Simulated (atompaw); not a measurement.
# Plane-wave convergence, PAW (atompaw) potential for platinum (Pt)

* Element: platinum
* Generator: atompaw 4.2.0.5
* Type: PAW
* Functional: PBE
* Relativity: scalar-relativistic
* Frozen core: [Xe] 4f14
* Valence charge: 10
* Reference configuration: 5d8 6s0 6p0 (charge +2)
* Partial waves: 6s (bound, empty): rc 2.45 bohr; 6s channel at -1.1 Ry: rc 2.45 bohr; 6p (bound, empty): rc 2.30 bohr; 6p channel at 0.75 Ry: rc 2.30 bohr; 5d (bound): rc 2.30 bohr; 5d channel at 0.4 Ry: rc 2.45 bohr
* Local potential: troulliermartins scheme with l = 3 at 0 Ry, radius 1.80 bohr
* Core correction: smooth core density matched at 1.35 bohr
* Augmentation charge: besselshape compensation charge, radius 2.25 bohr; PAW radius 2.45 bohr; waves and projectors: custom rrkj vanderbiltortho

The pseudo-atom Hamiltonian at the reference potential is diagonalised in spherical Bessel functions j_l(qr) that vanish at 20 bohr, with q² up to the cutoff. All-electron valence levels (Ry): 6s -1.6268, 6p -1.0546, 5d -1.9020.

Q: How do the lowest levels (Ry) of each channel move with the cutoff, and are there ghosts?

A:

```csv
cutoff (Ry),s #1,s #2,p #1,p #2,p #3,d #1,d #2,f #1,Σ f·Δε (mRy)
8,-1.6954,-1.6111,-1.0559,-0.4189,-0.2265,-0.5682,-0.2698,-0.2997,10670.7
12,-7.1579,-1.6267,-2.0352,-1.0543,-0.4176,-1.6309,-0.5008,-0.3012,2168.8
18,-10.8201,-1.6268,-3.6598,-1.0545,-0.4177,-1.9003,-0.5067,-0.3021,13.5
25,-11.7230,-1.6268,-4.2327,-1.0546,-0.4177,-1.9014,-0.5068,-0.3026,5.4
35,-11.9704,-1.6268,-4.4430,-1.0546,-0.4177,-1.9020,-0.5069,-0.3029,0.6
45,-11.9818,-1.6268,-4.4746,-1.0546,-0.4177,-1.9020,-0.5069,-0.3030,0.3
400,-11.9867,-1.6268,-4.4786,-1.0546,-0.4177,-1.9020,-0.5069,-0.3030,0.0
```

Result: ghost states, extra bound levels that the all-electron valence spectrum of the same l lacks: s at -163.1 eV, p at -60.9 eV (a true bound ghost makes a file unfit for plane-wave use); 10 mRy is reached at 21 Ry and 1 mRy at 35 Ry.

Run time: the atompaw run behind this took 12 s of wall time on one thread (processor not recorded).
